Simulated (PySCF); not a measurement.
**Simulated absorption spectrum**

Compound: C₃H₂F₆O.
SMILES with atom numbers: `[OH:1][CH:2]([C:3]([F:4])([F:5])[F:6])[C:7]([F:8])([F:9])[F:10]` (hydrogens: H11 on O1; H12 on C2)

Theory: PySCF, TDDFT wB97X-D/def2-SVPD, vertical, gas phase, core orbitals frozen in the response. Geometry: PBE0-D3(BJ)/def2-SVP, one conformer, isolated molecule. Torsions of this conformer, `[OH:1][CH:2]([C:3]([F:4])([F:5])[F:6])[C:7]([F:8])([F:9])[F:10]`: O1–C2–C3–F4 -169°, O1–C2–C7–F8 -176°, H–O1–C2–C3 58°.

Each state is given a Gaussian of 0.25 eV full width at half maximum, with ε(max) = 2.175×10⁸ f / Δν̃ (Δν̃ the width in cm⁻¹). The width is an assumption, not a result. The curve ends short of the highest state used, and states not computed would add to its high-energy end.

```csv
E (eV),ε (L mol⁻¹ cm⁻¹)
7.91,1
7.98,9
8.05,49
8.12,174
8.19,398
8.26,590
8.33,566
8.40,352
8.47,141
8.54,37
8.61,6
8.68,1
8.75,0
8.82,0
8.89,0
8.96,0
9.03,0
9.10,0
9.17,0
9.24,0
9.31,3
9.38,27
9.45,177
9.52,758
9.59,2101
9.66,3773
9.73,4396
9.80,3352
9.87,1754
9.94,763
10.01,402
10.08,296
10.15,412
10.22,889
10.29,1535
10.36,1790
10.43,1486
10.50,1191
10.57,1331
10.64,1579
10.71,1603
10.78,1747
10.85,2336
10.92,3031
```

**Question.** Locate the maxima and give the states behind the curve.

**Answer.** 150 nm (8.29 eV), ε about 610, made up of S1 (100%); 128 nm (9.72 eV), ε about 4400, made up of S2 (100%); 120 nm (10.35 eV), ε about 1800, made up of S4 (98%); 116 nm (10.68 eV), ε about 1600, made up of S5 (86%) and S6 (13%) (hardly more than a shoulder) (ε in L mol⁻¹ cm⁻¹; maxima over ε = 5, shares over 10%). At its high-energy end, 10.92 eV, the curve is still rising (ε about 3000, from S6 and S7). The states used: S1 8.29 eV (f 0.0057); S2 9.72 eV (f 0.041); S3 9.99 eV (f 0.0027); S4 10.35 eV (f 0.016); S5 10.65 eV (f 0.013); S6 10.91 eV (f 0.019); S7 11.06 eV (f 0.022); S8 11.29 eV (f 0.0071); S9 11.38 eV (f 0.031); S10 11.52 eV (f 0.053).

**Question.** What would ε be at 9.72 eV, the highest of these maxima, with half the width (0.125 eV)?

**Answer.** About 8810 L mol⁻¹ cm⁻¹ against 4420, a factor of about 2.00; a lone state at its own centre would give exactly 2.

**Question.** Coming from long wavelengths, where does ε first pass 100 L mol⁻¹ cm⁻¹?

**Answer.** At about 153 nm (8.09 eV), 0.20 eV below S1.

The vertical ionisation energy (ΔSCF) is 12.22 eV, 0.70 eV above S10.

The run took 2.0 min wall on Arm Neoverse V1, one thread, no GPU, on a shared host.
